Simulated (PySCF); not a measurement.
TiF₄, SMILES [F][Ti]([F])([F])[F], multiplicity 1. Heavy atoms are numbered as in [Ti:1]([F:2])([F:3])([F:4])[F:5].

Geometry: B3LYP-D3(BJ)/def2-SVP. The multiplicity is an assumed one; other spin states were not compared. The isomer is the one that the SMILES or the coordinates give; other isomers of the formula were not compared.

Computed with HF/def2-TZVP in PySCF.

Atomic charges (e), one atom of each kind:

```csv
atom,IAO,meta-Löwdin
Ti1,(withheld),2.21
F2,(withheld),-0.55
```

**Question.** Complete the blanks. (Estimate from the structure and the level; the computed values follow.)

**Answer.** 
- Ti1, IAO: 2.25
- F2, IAO: -0.56
